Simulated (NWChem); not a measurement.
CHCl₂NOSi; SMILES C1O[Si](Cl)(Cl)N=1

```xyz
7

Cl     0.0030    -1.1116     1.6755
Si    -0.0755     0.0550     0.0000
Cl     0.0030    -1.1116    -1.6755
N     -1.1509     1.4751     0.0000
C     -0.0219     2.1186     0.0000
O      1.1271     1.3460     0.0000
H      0.1286     3.2177     0.0000
```
Atoms are numbered in this order, from 1.

Program: NWChem. Pople sets run with spherical d functions. Coordinates come from a PBE-D3(BJ)/def2-SVP optimisation. Level M06-2X/6-31G*: energy and gradient on several grids; changes count from the extra-fine grid, which is no exact limit either.

```json
[
 {"grid": "xcoarse", "size of the energy change (μHa)": "7000", "largest change of a gradient component (μHa/bohr)": "6000"},
 {"grid": "coarse", "size of the energy change (μHa)": "700", "largest change of a gradient component (μHa/bohr)": "400"},
 {"grid": "medium", "size of the energy change (μHa)": "60", "largest change of a gradient component (μHa/bohr)": "200"},
 {"grid": "fine", "size of the energy change (μHa)": "< 10", "largest change of a gradient component (μHa/bohr)": "30"},
 {"grid": "xfine", "size of the energy change (μHa)": "< 10", "largest change of a gradient component (μHa/bohr)": "< 30"}
]
```
